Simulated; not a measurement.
Consider the formal exchange of groups at a B–F bond: `C#CBF` + CH₃OH → `C#CBCO` + H–F.

Program: an electronic-structure code. Geometries: PBE0-D4/def2-TZVP. ΔE: electronic, gas phase. CCSD(T)/CBS is the MP2 limit (def2-TZVPP, def2-QZVPP) plus CCSD(T) − MP2 in def2-TZVPP, frozen cores. This one scheme is used for every species. DFT in def2-TZVPP. One conformer a species, not always the lowest.

**Question.** Is it downhill or uphill in electronic energy at CCSD(T)/CBS, and by how much? (An estimate is asked.)

**Answer.** Computed: Uphill: ΔE = +127.0 kJ/mol.

**Question.** What do these levels give: r2SCANh-D4, BHLYP-D4, PBE, LC-ωPBE, CCSD/def2-SVP, HF/CBS(def2)? (Estimate.)

**Answer.** The calculation gave: r2SCANh-D4 129.3, BHLYP-D4 138.3, PBE 125.4, LC-ωPBE 131.1, CCSD/def2-SVP 158.6, HF/CBS(def2) 156.8 kJ/mol.

**Question.** What do rigid-rotor, harmonic-oscillator terms from PBE0-D4/def2-TZVP frequencies (298.15 K, 1 bar) make of the CCSD(T)/CBS value? (Estimate.)

**Answer.** The calculation gave: ΔZPE = -8.8 kJ/mol, ΔH = +120.8 kJ/mol, ΔS = -19 J/(mol·K), ΔG = +126.6 kJ/mol.

Largest T1 diagnostic among the species: 0.015.

The D4 term adds −7.6 kJ/mol with B3LYP and −4.2 kJ/mol with PBE0; it sums over pairs of atoms, weighted by their polarisabilities, and B3LYP, whose exchange is more repulsive, gets the larger term. In def2-TZVPP, CCSD(T) changes the Hartree–Fock value by −24.2 kJ/mol (the triples alone add −2.8 kJ/mol) and MP2 changes it by −26.8 kJ/mol. Leaving LDA and LC-ωPBE aside and taking each functional with its dispersion term where it has one, the values, not all of them listed here, spread over 20.8 kJ/mol, from revPBE-D4 to B2PLYP. LDA lies −11.4 kJ/mol from PBE without D4.

B3LYP here is the variant with VWN-RPA as its local correlation; programs differ in this.

Wall-clock times of runs on species here (2 to 10 atoms): CCSD(T)/def2-SVP single point (4 runs), 0.15 to 6 s each; PBE0-D4/def2-TZVPP single point (4 runs), 0.15 to 3.7 s each; PBE-D4/def2-TZVPP single point (4 runs), 0.2 to 3.6 s each; PBE0-D4/def2-TZVP relaxation (4 runs), 0.76 to 42 s each; MP2/def2-QZVPP single point (2 runs), 6.5 to 29 s each; CCSD(T)/def2-QZVPP single point (2 runs), 0.75 to 87 s each. They ran on 2 threads of Arm Neoverse V1 (where recorded). Some hosts were shared with other jobs. The program was a development build.
